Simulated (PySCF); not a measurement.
PySCF job for CH3OS, SMILES [S](C)=O (connectivity only; charge and spin as stated), charge -1, multiplicity 1, B3LYP/def2-TZVPD. The structure is a stationary point at B3LYP-D3(BJ)/def2-SVPD. The spin state was assumed, not searched. The isomer is the one that the SMILES or the coordinates give; other isomers of the formula were not compared.

```python
import numpy as np
from pyscf import gto, scf, dft, lo
from pyscf.data import radii
from pyscf.prop.polarizability import rks as pol

mol = gto.M(
    atom='''
    C     0.33791297    1.40671615   -0.00000000
    S    -0.54525929   -0.20695289    0.00000000
    O     0.64471869   -1.29308009   -0.00000000
    H     0.97665279    1.49998454    0.89592822
    H    -0.41438427    2.21562099   -0.00000000
    H     0.97665279    1.49998454   -0.89592821
    ''',
    basis='def2-TZVPD',
    charge=-1,
    spin=0,
    symmetry=True,
    max_memory=1600,
    verbose=4,
)
mf = dft.RKS(mol, xc='b3lyp').density_fit(auxbasis='def2-universal-jkfit')
mf.grids.level = 3
mf.conv_tol = 1e-10
mf.max_cycle = 100
mf.kernel()
mf.analyze()

# [left out here: the lines that compute and print the populations, bond orders and multipoles]
```

Program output:

```
PySCF version 2.14.0

[INPUT] verbose = 4
[INPUT] num. atoms = 6
[INPUT] num. electrons = 34
[INPUT] charge = -1
[INPUT] spin (= nelec alpha-beta = 2S) = 0
[INPUT] symmetry True subgroup None
[INPUT] Mole.unit = angstrom
[INPUT] Symbol           X                Y                Z      unit          X                Y                Z       unit  Magmom
[INPUT]  1 C      0.337912970000   1.406716150000   0.000000000000 AA    0.638562967238   2.658308258503   0.000000000000 Bohr   0.0
[INPUT]  2 S     -0.545259290000  -0.206952890000   0.000000000000 AA   -1.030390724975  -0.391084282787   0.000000000000 Bohr   0.0
[INPUT]  3 O      0.644718690000  -1.293080090000   0.000000000000 AA    1.218341751488  -2.443567227228   0.000000000000 Bohr   0.0
[INPUT]  4 H      0.976652790000   1.499984540000   0.895928220000 AA    1.845606291892   2.834559971682   1.693058963069 Bohr   0.0
[INPUT]  5 H     -0.414384270000   2.215620990000   0.000000000000 AA   -0.783072780628   4.186916866938   0.000000000000 Bohr   0.0
[INPUT]  6 H      0.976652790000   1.499984540000  -0.895928210000 AA    1.845606291892   2.834559971682  -1.693058944172 Bohr   0.0

nuclear repulsion = 102.921013842442
point group symmetry = Cs
symmetry origin: [5.72644410e-10 5.72644262e-10 5.72644282e-10]
symmetry axis x: [ 1.00000000e+00 -1.58538910e-09  1.05682654e-09]
symmetry axis y: [-1.58538910e-09 -1.00000000e+00 -4.44593579e-10]
symmetry axis z: [ 1.05682654e-09  4.44593573e-10 -1.00000000e+00]
num. orbitals of irrep A' = 99
num. orbitals of irrep A" = 51
number of shells = 58
number of NR pGTOs = 212
number of NR cGTOs = 150
basis = def2-TZVPD
ecp = {}


[settings echo left out]
init E= -513.40988492075
HOMO (A") = -0.232073151975214  LUMO (A') = -0.0622551521890216  gap/eV = 4.62098
cycle= 1 E= -513.186685367413  delta_E= 0.223  |g|= 0.989  |ddm|= 1.91
HOMO (A') = 0.154806711521251  LUMO (A") = 0.169703975080159  gap/eV = 0.40538
cycle= 2 E= -507.830504094124  delta_E= 5.36  |g|= 3.25  |ddm|= 97.2
HOMO (A") = -0.0231929568003508  LUMO (A') = 0.130776752900423  gap/eV = 4.18973
cycle= 3 E= -513.346196182453  delta_E= -5.52  |g|= 0.443  |ddm|= 97.1
HOMO (A") = 0.0276350521909006  LUMO (A') = 0.127727895852063  gap/eV = 2.72367
cycle= 4 E= -513.385210513647  delta_E= -0.039  |g|= 0.307  |ddm|= 0.722
HOMO (A") = 0.0407399098582903  LUMO (A') = 0.140511763986688  gap/eV = 2.71493
cycle= 5 E= -513.406651024076  delta_E= -0.0214  |g|= 0.078  |ddm|= 0.406
HOMO (A") = 0.0416804105943438  LUMO (A') = 0.140898763688346  gap/eV = 2.69987
cycle= 6 E= -513.40807683129  delta_E= -0.00143  |g|= 0.0234  |ddm|= 0.113
HOMO (A") = 0.0405194828639797  LUMO (A') = 0.141056310403226  gap/eV = 2.73575
cycle= 7 E= -513.408197456573  delta_E= -0.000121  |g|= 0.00472  |ddm|= 0.0269
HOMO (A") = 0.0395799316739609  LUMO (A') = 0.140879785419611  gap/eV = 2.75651
cycle= 8 E= -513.408203250981  delta_E= -5.79e-06  |g|= 0.00126  |ddm|= 0.0133
HOMO (A") = 0.0395134693494601  LUMO (A') = 0.140821910053022  gap/eV = 2.75674
cycle= 9 E= -513.408203661902  delta_E= -4.11e-07  |g|= 0.000321  |ddm|= 0.00313
HOMO (A") = 0.0394683104840929  LUMO (A') = 0.140812244976027  gap/eV = 2.75771
cycle= 10 E= -513.40820369127  delta_E= -2.94e-08  |g|= 0.000102  |ddm|= 0.00123
HOMO (A") = 0.0394536000258228  LUMO (A') = 0.140812051679682  gap/eV = 2.75810
cycle= 11 E= -513.408203694817  delta_E= -3.55e-09  |g|= 1.82e-05  |ddm|= 0.000595
HOMO (A") = 0.0394506928431575  LUMO (A') = 0.140811237179061  gap/eV = 2.75816
cycle= 12 E= -513.408203694929  delta_E= -1.11e-10  |g|= 5.26e-06  |ddm|= 0.000121
HOMO (A") = 0.0394509832161862  LUMO (A') = 0.140811252954291  gap/eV = 2.75815
cycle= 13 E= -513.408203694935  delta_E= -6.37e-12  |g|= 1.1e-06  |ddm|= 2.64e-05
HOMO (A") = 0.0394509143871655  LUMO (A') = 0.14081118363015  gap/eV = 2.75815
Extra cycle  E= -513.408203694936  delta_E= -6.82e-13  |g|= 1.39e-06  |ddm|= 1.59e-05
converged SCF energy = -513.408203694936
**** SCF Summaries ****
Total Energy =                        -513.408203694935651
Nuclear Repulsion Energy =             102.921013842442250
One-electron Energy =                 -919.233675748453607
Two-electron Energy =                  302.904458211075678
Two-electron Coulomb Energy =          343.934611636347427
DFT Exchange-Correlation Energy =      -41.030153425271749
HOMO-LUMO gap [eV] =                     2.758153413461971
Wave-function symmetry = A'
occupancy for each irrep:     A'   A"
                              13    4
**** MO energy ****
MO #1 (A' #1), energy= -88.6680021407162 occ= 2
MO #2 (A' #2), energy= -18.85193483232 occ= 2
MO #3 (A' #3), energy= -10.0098324532454 occ= 2
MO #4 (A' #4), energy= -7.7360311493422 occ= 2
MO #5 (A' #5), energy= -5.70038812537799 occ= 2
MO #6 (A' #6), energy= -5.696731688009 occ= 2
MO #7 (A" #1), energy= -5.69043620678831 occ= 2
MO #8 (A' #7), energy= -0.716055485233404 occ= 2
MO #9 (A' #8), energy= -0.544829324051527 occ= 2
MO #10 (A' #9), energy= -0.389007399122185 occ= 2
[...]
MO #130 (A" #45), energy= 4.45699598228244 occ= 0
MO #131 (A' #86), energy= 4.46421118612736 occ= 0
MO #132 (A' #87), energy= 4.68732240596351 occ= 0
MO #133 (A' #88), energy= 5.42652206871864 occ= 0
MO #134 (A" #46), energy= 5.42654622128574 occ= 0
MO #135 (A" #47), energy= 5.46167905662252 occ= 0
MO #136 (A' #89), energy= 5.4801728424665 occ= 0
MO #137 (A" #48), energy= 5.66572340878762 occ= 0
MO #138 (A' #90), energy= 5.6713592408178 occ= 0
MO #139 (A' #91), energy= 5.68258126417149 occ= 0
MO #140 (A" #49), energy= 6.6922031268367 occ= 0
MO #141 (A' #92), energy= 6.69706819631889 occ= 0
MO #142 (A" #50), energy= 6.85644045281842 occ= 0
MO #143 (A' #93), energy= 6.893072455338 occ= 0
MO #144 (A' #94), energy= 7.18428641875666 occ= 0
MO #145 (A" #51), energy= 9.15443699273877 occ= 0
MO #146 (A' #95), energy= 9.47028347068524 occ= 0
MO #147 (A' #96), energy= 9.65942595800644 occ= 0
MO #148 (A' #97), energy= 19.8978466391073 occ= 0
MO #149 (A' #98), energy= 22.4336946417151 occ= 0
MO #150 (A' #99), energy= 43.8716612201216 occ= 0
 ** Mulliken pop on meta-lowdin orthogonal AOs  **
 ** Mulliken pop  **
pop of  0 C 1s            1.99989
pop of  0 C 2s            1.10130
pop of  0 C 3s            0.00419
pop of  0 C 4s            0.00772
pop of  0 C 5s            0.00303
pop of  0 C 6s            0.00100
pop of  0 C 2px           1.10608
pop of  0 C 2py           1.06967
pop of  0 C 2pz           1.12361
pop of  0 C 3px           0.00196
pop of  0 C 3py           0.00213
pop of  0 C 3pz           0.00203
pop of  0 C 4px           0.00070
pop of  0 C 4py           0.00055
pop of  0 C 4pz           0.00023
pop of  0 C 3dxy          0.00254
pop of  0 C 3dyz          0.00186
pop of  0 C 3dz^2         0.00117
pop of  0 C 3dxz          0.00325
pop of  0 C 3dx2-y2       0.00088
pop of  0 C 4dxy          0.00040
pop of  0 C 4dyz          0.00034
pop of  0 C 4dz^2         0.00050
pop of  0 C 4dxz          0.00343
pop of  0 C 4dx2-y2       0.00066
pop of  0 C 5dxy          0.00045
pop of  0 C 5dyz          0.00044
pop of  0 C 5dz^2         0.00058
pop of  0 C 5dxz          0.00706
pop of  0 C 5dx2-y2       0.00036
pop of  0 C 4f-3          0.00019
pop of  0 C 4f-2          0.00011
pop of  0 C 4f-1          0.00009
pop of  0 C 4f+0          0.00001
pop of  0 C 4f+1          0.00172
pop of  0 C 4f+2          0.00017
pop of  0 C 4f+3          0.00126
pop of  1 S 1s            1.99999
pop of  1 S 2s            1.99967
pop of  1 S 3s            1.71102
pop of  1 S 4s            0.01606
pop of  1 S 5s            0.00178
pop of  1 S 6s            0.00062
pop of  1 S 2px           1.99985
pop of  1 S 2py           1.99982
pop of  1 S 2pz           1.99992
pop of  1 S 3px           1.18560
pop of  1 S 3py           0.82989
pop of  1 S 3pz           1.92141
pop of  1 S 4px           0.00345
pop of  1 S 4py           0.01232
pop of  1 S 4pz           0.01675
pop of  1 S 5px           0.00059
pop of  1 S 5py           0.00121
pop of  1 S 5pz           0.00207
pop of  1 S 6px           0.00041
pop of  1 S 6py           0.00072
pop of  1 S 6pz           0.00028
pop of  1 S 7px           0.00005
pop of  1 S 7py           0.00024
pop of  1 S 7pz           0.00025
pop of  1 S 3dxy          0.00888
pop of  1 S 3dyz          0.01903
pop of  1 S 3dz^2         0.00661
pop of  1 S 3dxz          0.02410
pop of  1 S 3dx2-y2       0.03162
pop of  1 S 4dxy          0.00229
pop of  1 S 4dyz          0.00158
pop of  1 S 4dz^2         0.00016
pop of  1 S 4dxz          0.00747
pop of  1 S 4dx2-y2       0.00095
pop of  1 S 5dxy          0.00057
pop of  1 S 5dyz          0.00124
pop of  1 S 5dz^2         0.00012
pop of  1 S 5dxz          0.00803
pop of  1 S 5dx2-y2       0.00255
pop of  1 S 4f-3          0.00037
pop of  1 S 4f-2          0.00025
pop of  1 S 4f-1          0.00030
pop of  1 S 4f+0          0.00041
pop of  1 S 4f+1          0.00035
pop of  1 S 4f+2          0.00005
pop of  1 S 4f+3          0.00060
pop of  2 O 1s            1.99995
pop of  2 O 2s            1.85280
pop of  2 O 3s            0.01237
pop of  2 O 4s            0.00317
pop of  2 O 5s            0.00109
pop of  2 O 6s            0.00032
pop of  2 O 2px           1.53469
pop of  2 O 2py           1.59152
pop of  2 O 2pz           1.90917
pop of  2 O 3px           0.00751
pop of  2 O 3py           0.01099
pop of  2 O 3pz           0.02150
pop of  2 O 4px           0.00039
pop of  2 O 4py           0.00021
pop of  2 O 4pz           0.00014
pop of  2 O 5px           0.00103
pop of  2 O 5py           0.00033
pop of  2 O 5pz           0.00192
pop of  2 O 3dxy          0.00508
pop of  2 O 3dyz          0.00123
pop of  2 O 3dz^2         0.00192
pop of  2 O 3dxz          0.00125
pop of  2 O 3dx2-y2       0.00275
pop of  2 O 4dxy          0.00068
pop of  2 O 4dyz          0.00003
pop of  2 O 4dz^2         0.00044
pop of  2 O 4dxz          0.00004
pop of  2 O 4dx2-y2       0.00015
pop of  2 O 5dxy          0.00029
pop of  2 O 5dyz          0.00085
pop of  2 O 5dz^2         0.00018
pop of  2 O 5dxz          0.00137
pop of  2 O 5dx2-y2       0.00104
pop of  2 O 4f-3          0.00028
pop of  2 O 4f-2          0.00017
pop of  2 O 4f-1          0.00011
pop of  2 O 4f+0          0.00012
pop of  2 O 4f+1          0.00013
pop of  2 O 4f+2          0.00000
pop of  2 O 4f+3          0.00027
pop of  3 H 1s            0.90867
pop of  3 H 2s            0.00538
pop of  3 H 3s            0.00232
pop of  3 H 2px           0.00067
pop of  3 H 2py           0.00052
pop of  3 H 2pz           0.00040
pop of  3 H 3px           0.00168
pop of  3 H 3py           0.00100
pop of  3 H 3pz           0.00042
pop of  4 H 1s            0.90773
pop of  4 H 2s            0.00410
pop of  4 H 3s            0.00204
pop of  4 H 2px           0.00041
pop of  4 H 2py           0.00049
pop of  4 H 2pz           0.00030
pop of  4 H 3px           0.00032
pop of  4 H 3py           0.00076
pop of  4 H 3pz           0.00118
pop of  5 H 1s            0.90867
pop of  5 H 2s            0.00538
pop of  5 H 3s            0.00232
pop of  5 H 2px           0.00067
pop of  5 H 2py           0.00052
pop of  5 H 2pz           0.00040
pop of  5 H 3px           0.00168
pop of  5 H 3py           0.00100
pop of  5 H 3pz           0.00042
 [note: PySCF takes these on meta-Lowdin orbitals]
 ** Mulliken atomic charges  **
charge of    0C =     -0.45153
charge of    1S =      0.17846
charge of    2O =     -0.96749
charge of    3H =      0.07894
charge of    4H =      0.08268
charge of    5H =      0.07894

WARN: System has nonzero charge -1; the dipole moment is origin-dependent.
Location of origin: [0. 0. 0.]

Dipole moment(X, Y, Z, Debye): -0.43601,  3.64546,  0.00000
Mulliken charges [-0.6513 -0.1594 -0.7235  0.1674  0.1995  0.1674] spin [0. 0. 0. 0. 0. 0.]
lowdin charges [-5.153e-01  4.166e-01 -8.979e-01  2.000e-04 -3.900e-03  2.000e-04] spin [0. 0. 0. 0. 0. 0.]
meta_lowdin charges [-0.4515  0.1785 -0.9675  0.0789  0.0827  0.0789] spin [0. 0. 0. 0. 0. 0.]
IAO charges [-0.5362  0.2785 -1.0707  0.1091  0.1101  0.1091] spin [0. 0. 0. 0. 0. 0.]
bond order C1-S2: Mayer 0.972, Wiberg (Lowdin) 1.724
bond order C1-O3: Mayer 0.166, Wiberg (Lowdin) 0.407
bond order S2-O3: Mayer 1.153, Wiberg (Lowdin) 2.842
bond order C1-H4: Mayer 1.016, Wiberg (Lowdin) 0.962
bond order S2-H4: Mayer 0.089, Wiberg (Lowdin) 0.172
bond order C1-H5: Mayer 0.963, Wiberg (Lowdin) 0.965
bond order S2-H5: Mayer 0.032, Wiberg (Lowdin) 0.176
bond order H4-H5: Mayer 0.015, Wiberg (Lowdin) 0.127
bond order C1-H6: Mayer 1.016, Wiberg (Lowdin) 0.962
bond order S2-H6: Mayer 0.089, Wiberg (Lowdin) 0.172
bond order H4-H6: Mayer 0.044, Wiberg (Lowdin) 0.126
bond order H5-H6: Mayer 0.015, Wiberg (Lowdin) 0.127
dipole / D [-0.436   3.6455  0.    ] traceless quadrupole (Buckingham) / D A [[ 0.7073  3.8141  0.    ]
 [ 3.8141 -3.7683  0.    ]
 [ 0.      0.      3.061 ]]
ESP charges [-0.3716 -0.3641 -0.5637  0.1209  0.0575  0.1209]
Isotropic polarizability 66.2002438305
Polarizability anisotropy 10.0075753773
```

The calculation finished and met its thresholds. The printed polarizability anisotropy (bohr³) is formed from the diagonal elements of the tensor alone; the xy element, 1.38 bohr³ in this frame, is left out, so the full anisotropy is slightly larger.
